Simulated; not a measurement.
Reactions of `C[Se]CN`.

Isolated molecules relaxed with PBE0-D4/def2-TZVP; ΔE leaves out vibrations. CBS: MP2 limit from def2 TZ/QZ plus the TZ coupled-cluster correction, frozen cores. This one scheme is used for every species, atoms too. DFT in def2-TZVPP. No spin–orbit coupling; open shells (•) take unrestricted orbitals. Spin–orbit coupling would lower the free atoms: a little for C; clearly for Se. Bonds to As, Ge, Se are less sure, by a few kJ/mol each and by 10 to 20 or more in all where they break to atoms, as the def2 sets lack core-valence functions. Scalar relativity is left out up to krypton. One conformer a species, not always the lowest.

```
                                                       reaction  ωB97M-V (kcal/mol)  MP2/CBS(def2) (kcal/mol)  PBE-D4 (kcal/mol)  B2PLYP (kcal/mol)  CCSD(T)/CBS(def2) (kcal/mol)
                      `C[Se]CN` + SiH₄ → `C[Se][SiH3]` + CH₃NH₂               -19.7                     -20.6              -18.4              -19.3                         -20.1
`C[Se]CN` + `O[SiH2][SiH2]Cl` → `C[SiH](Cl)[SiH2]O` + `NC[SeH]`                -9.3                      -8.5               -7.7               -7.9                          -8.6
                         `C[Se]CN` + `CBS` → `CBSCN` + `C[SeH]`                 1.0                       1.9                1.0                1.4                           1.4
        `C[Se]CN` + `[CH3][GeH3]` → `[CH3][GeH2][Se]C` + CH₃NH₂               -20.4                     -21.4              -18.9              -20.3                         -20.8
                          `C[Se]CN` + `C=N` → `C[Se]CC=N` + NH₃               -13.1                     -15.2              -12.4              -12.1                         -13.8
                        `C[Se]CN` + SiH₄ → `NC[Se][SiH3]` + CH₄               -25.1                     -26.2              -24.2              -23.7                         -25.0
                             `C[Se]CN` → 2 C• + 7 H• + N• + Se•               920.7                     928.6              941.2              910.2                         921.0
                             `C[Se]CN` + NH₃ → `NCN` + `C[SeH]`                 6.8                       9.8                8.6                7.1                           8.0
                               `C[Se]CN` + H₂ → `NC[SeH]` + CH₄               -13.6                     -11.4              -11.5              -14.1                         -13.0
                  `C[Se]CN` + `[AsH3]` → `C[Se][AsH2]` + CH₃NH₂               -13.9                     -14.6              -13.5              -14.4                         -14.1
```

Largest T1 diagnostic: 0.013, for `CBS`.

Wall times of runs on species here (2 to 13 atoms): PBE-D4/def2-TZVPP single point (21 runs), 0.1 to 5.5 s each on 2 to 4 threads; PBE0-D4/def2-TZVPP single point (21 runs), 0.05 to 8.5 s each on 2 to 4 threads; B97M-V/def2-TZVPP single point (17 runs), 0.15 to 22 s each on 2 to 4 threads; PBE0-D4/def2-TZVP relaxation (21 runs), 0.15 to 60 s each on 2 to 4 threads; CCSD(T)/def2-TZVPP single point (21 runs), 0.1 s to 5.1 min each on 2 to 4 threads, plus one NVIDIA H100 GPU for one of the runs; PBE0-D4/def2-TZVP vibrational analysis (17 runs), 0.15 s to 7.1 min each on 2 to 4 threads. They ran on various AMD EPYC, Arm Neoverse and Intel Xeon processors (where recorded). Some hosts and some GPUs were shared, and the program was a development build.
